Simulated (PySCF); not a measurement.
Isomers of C3H10FNSi2.

All values: PBE0/pcSseg-1 (PySCF) at GFN2-xTB geometries, gas phase, one conformer each.

Question: Rank by dipole moment, lowest first.
A. `[CH2:1]=[N:2][Si@@H:3]([SiH3:4])[CH2:5][CH2:6][F:7]` with C1–N2–Si3–Si4 107°, N2–Si3–C5–C6 -69°, Si3–C5–C6–F7 -64°
B. `[CH3:1][N:2]1[SiH2:3][CH2:4][C@@H:5]([F:6])[SiH2:7]1` with C1–N2–Si3–C4 171°, N2–Si3–C4–C5 24°, Si3–C4–C5–F6 -158°, C4–C5–Si7–N2 30°
C. `[F:1][CH2:2][C@H:3]1[CH2:4][SiH2:5][NH:6][SiH2:7]1` with F1–C2–C3–C4 -179°, C2–C3–C4–Si5 162°, C3–C4–Si5–N6 -29°, C4–Si5–N6–Si7 9°, Si5–N6–Si7–C3 8°

Answer: C (1.82 D), B (2.08 D), A (2.71 D).

Question: Rank by HOMO–LUMO gap, highest first.
A. `[CH2:1]=[N:2][Si@@H:3]([SiH3:4])[CH2:5][CH2:6][F:7]` with C1–N2–Si3–Si4 107°, N2–Si3–C5–C6 -69°, Si3–C5–C6–F7 -64°
B. `[F:1][CH2:2][C@H:3]1[CH2:4][SiH2:5][NH:6][SiH2:7]1` with F1–C2–C3–C4 -179°, C2–C3–C4–Si5 162°, C3–C4–Si5–N6 -29°, C4–Si5–N6–Si7 9°, Si5–N6–Si7–C3 8°
C. `[CH2:1]=[C:2]([CH2:3][SiH3:4])[Si@H:5]([NH2:6])[F:7]` with C1–C2–C3–Si4 -90°, C1–C2–Si5–N6 -5°, C2–Si5–N6–H -158° and 62°
D. `[CH3:1][N:2]1[SiH2:3][CH2:4][C@@H:5]([F:6])[SiH2:7]1` with C1–N2–Si3–C4 171°, N2–Si3–C4–C5 24°, Si3–C4–C5–F6 -158°, C4–C5–Si7–N2 30°

Answer: B (7.70 eV), D (7.07 eV), C (6.80 eV), A (6.06 eV).

Question: Rank by LUMO energy, lowest first.
A. `[CH3:1][N:2]1[SiH2:3][CH2:4][C@@H:5]([F:6])[SiH2:7]1` with C1–N2–Si3–C4 171°, N2–Si3–C4–C5 24°, Si3–C4–C5–F6 -158°, C4–C5–Si7–N2 30°
B. `[F:1][CH2:2][C@H:3]1[CH2:4][SiH2:5][NH:6][SiH2:7]1` with F1–C2–C3–C4 -179°, C2–C3–C4–Si5 162°, C3–C4–Si5–N6 -29°, C4–Si5–N6–Si7 9°, Si5–N6–Si7–C3 8°
C. `[CH2:1]=[C:2]([CH2:3][SiH3:4])[Si@H:5]([NH2:6])[F:7]` with C1–C2–C3–Si4 -90°, C1–C2–Si5–N6 -5°, C2–Si5–N6–H -158° and 62°
D. `[CH2:1]=[N:2][Si@@H:3]([SiH3:4])[CH2:5][CH2:6][F:7]` with C1–N2–Si3–Si4 107°, N2–Si3–C5–C6 -69°, Si3–C5–C6–F7 -64°

Answer: D (-0.99 eV), C (-0.56 eV), A (0.14 eV), B (0.46 eV).

All values together:

```
                    SMILES  μ (D)  HOMO (eV)  LUMO (eV)  lowest IAO charge (e)  highest IAO charge (e)  lowest Hirshfeld charge (e)  highest Hirshfeld charge (e)
   FC[C@H]1C[SiH2]N[SiH2]1   1.82      -7.24       0.46             -0.942 (N)             +0.897 (Si)                   -0.334 (N)                   +0.376 (Si)
CN1[SiH2]C[C@@H](F)[SiH2]1   2.08      -6.93       0.14             -0.774 (N)             +0.886 (Si)                   -0.262 (N)                   +0.376 (Si)
    C=C(C[SiH3])[Si@H](N)F   2.05      -7.36      -0.56             -0.853 (N)             +1.304 (Si)                   -0.314 (N)                   +0.450 (Si)
     C=N[Si@@H]([SiH3])CCF   2.71      -7.05      -0.99             -0.549 (C)             +0.742 (Si)                   -0.226 (N)                   +0.303 (Si)
```

Conformers: `[F:1][CH2:2][C@H:3]1[CH2:4][SiH2:5][NH:6][SiH2:7]1` with F1–C2–C3–C4 -179°, C2–C3–C4–Si5 162°, C3–C4–Si5–N6 -29°, C4–Si5–N6–Si7 9°, Si5–N6–Si7–C3 8°; `[CH3:1][N:2]1[SiH2:3][CH2:4][C@@H:5]([F:6])[SiH2:7]1` with C1–N2–Si3–C4 171°, N2–Si3–C4–C5 24°, Si3–C4–C5–F6 -158°, C4–C5–Si7–N2 30°; `[CH2:1]=[C:2]([CH2:3][SiH3:4])[Si@H:5]([NH2:6])[F:7]` with C1–C2–C3–Si4 -90°, C1–C2–Si5–N6 -5°, C2–Si5–N6–H -158° and 62°; `[CH2:1]=[N:2][Si@@H:3]([SiH3:4])[CH2:5][CH2:6][F:7]` with C1–N2–Si3–Si4 107°, N2–Si3–C5–C6 -69°, Si3–C5–C6–F7 -64°.

Run times: 4 timed runs behind this (PBE0/pcSseg-1 NMR shielding; inputs of 17 atoms) took 25 to 65 s of wall time each, on one thread of various Arm Neoverse processors. The hosts were shared with other jobs, which can slow a run.
